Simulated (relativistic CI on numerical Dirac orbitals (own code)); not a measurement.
# Slater and spin-orbit integrals, Lr61+

Method of calculation: Dirac-Coulomb-Breit CI, orbitals from a KLI potential per configuration, model QED (radiative potential, 1s self-energy scaled to tabulated hydrogen-like ionisation energies), unscaled Slater integrals (own radial code, finite nucleus).

Slater integrals F^k, G^k are unscaled and averaged over j, outside the closed core [Ar] 3d10; ζ comes from projecting the Hamiltonian with its Breit term on Σ l·s of the shell.

- 4s²4p⁶4d⁶: F^2(4d,4d) = 374590, F^4(4d,4d) = 255130, ζ(4d) = 328340 cm⁻¹; <r>(4d) = 0.265, <r^2>(4d) = 0.08051 (bohr units).
- 4s²4p⁶4d⁵4f: F^2(4d,4d) = 374410, F^4(4d,4d) = 255010, ζ(4d) = 328050, F^2(4d,4f) = 379490, F^4(4d,4f) = 245490, G^1(4d,4f) = 363360, G^3(4d,4f) = 258080, G^5(4d,4f) = 191950, ζ(4f) = 72090 cm⁻¹; <r>(4d) = 0.2652, <r^2>(4d) = 0.0806, <r>(4f) = 0.2423, <r^2>(4f) = 0.06619 (bohr units).
- 4s²4p⁵4d⁷: ζ(4p) = 2.917e+06, F^2(4d,4d) = 374540, F^4(4d,4d) = 255090, F^2(4p,4d) = 374050, G^1(4p,4d) = 458330, G^3(4p,4d) = 293810, ζ(4d) = 327670 cm⁻¹; <r>(4p) = 0.2632, <r^2>(4p) = 0.07898, <r>(4d) = 0.265, <r^2>(4d) = 0.08052 (bohr units).

Problem. Give the Racah parameters of the d shell in 4s²4p⁶4d⁶.

Solution. B = F²/49 − 5F⁴/441 = 4752 cm⁻¹ and C = 35F⁴/441 = 20249 cm⁻¹.

Averages of the first 10 configurations, taken without configuration mixing, which lowers the lowest level and can move excited configurations by several eV; other configurations of the list can lie among them:

```json
{"Configuration": "4s²4p⁶4d⁶", "Parity": "even", "States": "210", "Average energy above the lowest level (eV)": "169.4"}
{"Configuration": "4s²4p⁶4d⁵4f", "Parity": "odd", "States": "3528", "Average energy above the lowest level (eV)": "564.1"}
{"Configuration": "4s²4p⁵4d⁷", "Parity": "odd", "States": "720", "Average energy above the lowest level (eV)": "712.4"}
{"Configuration": "4s²4p⁴4d⁸", "Parity": "even", "States": "675", "Average energy above the lowest level (eV)": "1260.4"}
{"Configuration": "4s4p⁶4d⁷", "Parity": "even", "States": "240", "Average energy above the lowest level (eV)": "1282.0"}
{"Configuration": "4s4p⁶4d⁶4f", "Parity": "odd", "States": "5880", "Average energy above the lowest level (eV)": "1673.0"}
{"Configuration": "4p⁶4d⁸", "Parity": "even", "States": "45", "Average energy above the lowest level (eV)": "2402.0"}
{"Configuration": "4s²4p⁶4d⁵5s", "Parity": "even", "States": "504", "Average energy above the lowest level (eV)": "1323.5"}
{"Configuration": "4s4p⁵4d⁸", "Parity": "odd", "States": "540", "Average energy above the lowest level (eV)": "1822.6"}
{"Configuration": "4s²4p⁶4d⁵5d", "Parity": "even", "States": "2520", "Average energy above the lowest level (eV)": "1820.9"}
```

The run behind this took 1.8 s of wall time on one thread (processor not recorded).
